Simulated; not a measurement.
Reaction (cleavage of the B–B bond): `CB(N)B(O)Cl` + `O=C/C=C\O` → `O[B-]1(Cl)OC=CC=[O+]1` + `CBN`

Gas-phase electronic energies from the program, PBE0-D4/def2-TZVP geometries. CCSD(T)/CBS is the MP2 limit (def2-TZVPP, def2-QZVPP) plus CCSD(T) − MP2 in def2-TZVPP, frozen cores. DFT in def2-TZVPP. HSE06 is defined as in plane-wave codes. Each species was taken in one conformer, which may not be the lowest.

`CB(N)B(O)Cl`:

```xyz
12

C     0.900    0.977    1.085
B     0.098   -0.114    0.290
N    -0.119   -1.381    0.825
B    -0.566    0.150   -1.268
O    -1.229   -0.839   -1.909
Cl   -0.419    1.721   -2.109
H     1.259    0.647    2.064
H     0.285    1.871    1.232
H     1.764    1.317    0.503
H    -0.629   -2.096    0.334
H     0.217   -1.668    1.731
H    -1.562   -0.587   -2.777
```

`O=C/C=C\O`:

```xyz
9

O     0.913   -0.983   -1.140
C     1.200   -0.288   -0.160
C     0.229    0.423    0.607
C    -1.080    0.335    0.245
O    -1.501   -0.368   -0.772
H     2.257   -0.209    0.145
H     0.524    1.020    1.458
H    -1.871    0.851    0.785
H    -0.670   -0.782   -1.169
```

`O[B-]1(Cl)OC=CC=[O+]1`:

Cartesian coordinates in Å:
```
O 2.429 0.045 0.065
B 1.130 -0.373 0.287
Cl 0.939 -1.922 1.291
O 0.432 -0.620 -1.041
C -0.791 -0.328 -1.223
C -1.550 0.398 -0.323
C -0.871 0.955 0.745
O 0.349 0.716 1.008
H 3.075 -0.527 0.480
H -1.206 -0.656 -2.176
H -2.584 0.634 -0.519
H -1.351 1.678 1.405
```

`CBN`:

```xyz
9

C     0.247   -1.129   -0.221
B    -0.529    0.229   -0.108
N     0.071    1.382    0.391
H     0.252   -1.479   -1.259
H    -0.267   -1.911    0.348
H     1.284   -1.085    0.125
H    -1.678    0.318   -0.451
H    -0.408    2.261    0.471
H     1.028    1.412    0.704
```

| level | ΔE (kJ/mol) | difference from CCSD(T)/CBS |
| --- | --- | --- |
| r2SCANh-D4 | -140.8 | -6.1 |
| ωB97M-V | -141.7 | -7.0 |
| PBE-QIDH | -142.2 | -7.5 |
| PBE0 | -128.7 | 6.0 |
| r2SCANh | -139.7 | -5.0 |
| HSE06 | -128.8 | 5.9 |
| CAM-B3LYP | -136.6 | -1.9 |
| CCSD(T)/def2-SVP | -135.9 | -1.2 |
| HF/def2-TZVPP | -155.0 | -20.3 |
| SCS-MP2/def2-TZVPP | -137.4 | -2.7 |
| CCSD(T)/CBS | -134.7 | 0 |

Largest T1 diagnostic among the species: 0.018.

Leaving LDA and LC-ωPBE aside and taking each functional with its dispersion term where it has one, the values, not all of them listed here, spread over 31.3 kJ/mol, from BHLYP-D4 to PBE-D4. LDA lies −22.8 kJ/mol from PBE without D4. From r2SCAN to r2SCAN0 (25 % exact exchange), in def2-TZVPP and without D4, ΔE moves by −8.4 kJ/mol. In def2-TZVPP, CCSD(T) changes the Hartree–Fock value by +19.3 kJ/mol (the triples alone add +2.3 kJ/mol) and MP2 changes it by +15.3 kJ/mol.

CCSD(T)/CBS has its own doubt, a few kJ/mol and more with outer-core shells, so smaller differences from it don't rank the levels.

Wall-clock times of runs on species here (9 to 12 atoms): PBE-D4/def2-TZVPP single point (4 runs), 1.9 to 3.1 s each; BHLYP-D4/def2-TZVPP single point (4 runs), 2.1 to 3.8 s each; r2SCANh-D4/def2-TZVPP single point (4 runs), 3.4 to 6.5 s each; wB97M-V/def2-TZVPP single point (4 runs), 6.5 to 14 s each; PBE0-D4/def2-TZVP relaxation (4 runs), 11 to 75 s each; CCSD(T)/def2-TZVPP single point (4 runs), 25 s to 5.4 min each. They ran on 2 to 8 threads of AMD EPYC 7B13 (where recorded). Some hosts were shared, and the program was a development build.
